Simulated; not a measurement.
Neutral oxygen, configuration [He] 2s1 2p4 3d1 (not the ground configuration). Calculated with a radial shooting solver on a logarithmic mesh with Libxc functionals: non-relativistic Kohn-Sham, exchange-only LDA, spin-polarised, spherical densities, point nucleus; open shells are filled with parallel spins first.

X-ray form factor f0, the Fourier transform of the density (f0(0) = 8):

| sin(theta)/lambda (1/angstrom) | f0 (electrons) |
|---|---|
| 0.05 | 6.920 |
| 0.1 | 6.442 |
| 0.15 | 5.882 |
| 0.2 | 5.227 |
| 0.25 | 4.573 |
| 0.3 | 3.972 |
| 0.4 | 3.020 |
| 0.5 | 2.392 |
| 0.6 | 2.001 |
| 0.8 | 1.592 |
| 1 | 1.372 |
| 1.25 | 1.159 |
| 1.5 | 0.967 |
| 2 | 0.647 |

Time and hardware: the calculation behind this needed 0.06 s of wall time on one thread of Arm Neoverse V2. The host was shared with other jobs.
